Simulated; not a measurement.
Consider the substitution at a C–Ge bond: `[CH3][GeH2][SH]` + `COCS` → `COCSC` + `[SH][GeH3]`.

Calculated with an electronic-structure code (gas phase, PBE0-D4/def2-TZVP geometries, no zero-point term in ΔE). CBS: MP2 limit from def2 TZ/QZ plus the TZ coupled-cluster correction, frozen cores. This one scheme is used for every species. Functionals use def2-TZVPP. For Ge outer-core shells are correlated without core-valence functions, which leaves a few kJ/mol of doubt a bond. Scalar relativity is left out up to krypton. One conformer a species, not always the lowest.

| level | ΔE (eV) |
| --- | --- |
| ωB97M-V | 0.37 |
| B2PLYP | 0.39 |
| PBE0 | 0.37 |
| HF/def2-TZVPP | 0.38 |
| MP2/def2-TZVPP | 0.43 |
| CCSD/def2-TZVPP | 0.42 |
| CCSD(T)/def2-TZVPP | 0.42 |
| CCSD/CBS(def2) | 0.40 |

**Question.** What does CCSD(T)/CBS give? (An estimate is asked.)

**Answer.** Computed: +0.40 eV. The listed levels differ from it by -0.03, -0.01, -0.03, -0.02, 0.03, 0.02, 0.02, 0.00 eV.

Largest T1 diagnostic among the species: 0.011.

In def2-TZVPP, CCSD(T) changes the Hartree–Fock value by +0.04 eV (the triples alone add −0.01 eV) and MP2 changes it by +0.05 eV.

CCSD(T)/CBS has its own doubt, a few kJ/mol and more with outer-core shells, so smaller differences from it don't rank the levels.

Wall times of runs on species here (6 to 13 atoms): PBE0-D4/def2-TZVPP single point (4 runs), 1.6 to 3.5 s each; PBE0-D4/def2-TZVP vibrational analysis (3 runs), 33 s to 3.2 min each. They ran on 2 to 4 threads of AMD EPYC 7R13 or Arm Neoverse V1 (where recorded). Some hosts were shared with other jobs. The program was a development build.
